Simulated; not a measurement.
Relaxation path of B2Cl4 (start arrangement: three ligands on one centre, atom B1). Level of theory: B3LYP (VWN5)-D3(BJ)/def2-TZVP, restricted as run.

```xyz
6

B     -0.2697     0.0000    -0.3969
B     -0.2697     0.0000     1.2831
Cl     1.4781     0.0000    -1.0331
Cl    -1.1436     1.5137    -1.0331
Cl    -1.1436    -1.5137    -1.0331
Cl     1.3485     0.0000     2.2131
```
Charge 0, spin multiplicity 1.

Energy above the end point at the optimiser's evaluations (trial steps that it rejected included):

```
evaluation | kcal/mol
        1 | ############################## 82.08
        2 | ##################### 57.83
        3 | ################# 45.40
        4 | ############### 41.23
        5 | ############# 35.26
        6 | ########### 30.20
        7 | ######## 22.71
        8 | ##### 12.82
        9 | ## 6.31
       10 | # 1.72
       11 |  0.05
       12 |  0.00
       13 |  0.00
```

Distances along the way (Å):

```json
[
 {"evaluation": "1", "B1–Cl3": "1.86", "B2–Cl3": "2.90"},
 {"evaluation": "3", "B1–Cl3": "1.86", "B2–Cl3": "2.52"},
 {"evaluation": "5", "B1–Cl3": "2.01", "B2–Cl3": "2.18"},
 {"evaluation": "8", "B1–Cl3": "2.42", "B2–Cl3": "1.84"},
 {"evaluation": "10", "B1–Cl3": "2.83", "B2–Cl3": "1.76"},
 {"evaluation": "13", "B1–Cl3": "2.97", "B2–Cl3": "1.75"}
]
```

Outcome: the atoms rearrange to a network that is three-dimensional, 5 bonds (2 B with 3 neighbours, 4 Cl with 1 neighbour), SMILES ClB(Cl)B(Cl)Cl; minimum (D2d).
